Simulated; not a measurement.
Saddle point of CH5BClN, closed shell (CH₅BClN ([CH3][B]([NH2])[Cl]) → CH₄BN ([CH3][B][NH]) + HCl; bonds formed: Cl2–H4; bonds broken: B1–Cl2, N3–H4), PBE0-D4/def2-TZVP structure:

```
9
angstrom
B -0.3028 0.1895 0.0884
Cl 0.4104 -1.1825 -2.1276
N -1.3384 0.3442 -0.6728
H -0.8174 -0.3426 -1.6079
C 0.8540 0.0721 1.0608
H -2.2330 0.7950 -0.6432
H 1.7576 0.5001 0.6226
H 1.0454 -0.9779 1.2896
H 0.6242 0.6022 1.9902
```

Energies are electronic, without zero-point energy. Barriers and step energies count from the start structure reached by relaxing down the imaginary mode; all methods use the PBE0-D4 structures, on which another method's saddle can fall below an end. Program: an electronic-structure code. Basis: def2-TZVPP, with def2-QZVPP for the basis limit. Cores are frozen in the correlated methods. B3LYP uses VWN-RPA correlation. Extrapolation: Hartree–Fock as exp(−7.88 √X), correlation as X^−2.97.

```
      method  barrier (eV)  step energy (eV)
       SPW92         2.505             2.270
      PBE-D4         2.513             2.091
     BLYP-D4         2.428             1.901
   r2SCAN-D4             ?             2.199
      B97M-V         2.715             2.180
     PBE0-D4         2.720             2.245
    B3LYP-D4         2.611             2.048
  r2SCAN0-D4         2.765             2.300
    BHLYP-D4             ?             2.222
CAM-B3LYP-D4         2.720             2.122
     wB97X-V         2.822             2.240
     wB97M-V         2.745             2.170
      B2PLYP             ?             2.061
    PBE-QIDH         2.866             2.298
  RPA on PBE         2.847             2.092
          HF         3.038             2.244
         MP2         2.819             2.136
        CCSD         2.912             2.162
     CCSD(T)         2.843             2.126
```

(1) Fill in the withheld barriers. (An estimate is asked for; the value comes from the calculation.)

No T1 diagnostic of these runs exceeds 0.015. The end structure is not quite a true minimum (one mode of 32i cm⁻¹).

Answers

(1) By the calculation: B2PLYP 2.705; r2SCAN-D4 2.620; BHLYP-D4 2.835 eV. Each is the energy of the saddle less that of the start structure, by the same method.

For comparison, the barrier by CCSD(T) at an estimated basis limit (MP2 extrapolated from triple and quadruple zeta, plus CCSD(T) − MP2 in triple zeta) is 2.786 eV.

Labels in which every atom is bracketed show which atoms are joined, not bond orders.

For scale, one of the runs: CCSD(T)/def2-TZVPP, 205 basis functions, launched by `dft run in.yaml --threads 4 --pin off --events-out ev --progress --plain --max-ram 9574MiB`. Time: 49 s of wall clock on 4 CPU threads of an Arm Neoverse V1; the host was shared. Peak host memory: 2.7 GiB.
